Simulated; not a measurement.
H₂P, charge +1, singlet, at a GFN2-xTB geometry (a state made from the parent by changing its charge).

Here is a job for the program.
Input:
```yaml
crystal:
  periodic: [false, false, false]
  atoms:
    - {symbol: P, position_ang: [0.00298876, -0.00086836, 0.11361593]}
    - {symbol: H, position_ang: [-0.02221062, 1.04462925, -0.84419066]}
    - {symbol: H, position_ang: [-0.02262082, -1.03160389, -0.86004835]}
basis:
  gaussian:
    orbitals: pc-2.json
total_charge: 1
magnetization: {spin_polarized: false}
correlation: {method: mp2}
```
The basis file holds pc-2 in the JSON format of the Basis Set Exchange.

Give the number of basis functions at the level MP2/pc-2 run with an electronic-structure code.

62

Predict the total energy from MP2/pc-2.

-341.6577 Eh

What is the computed MP2 correlation energy (MP2/pc-2)?

-0.1178 Eh
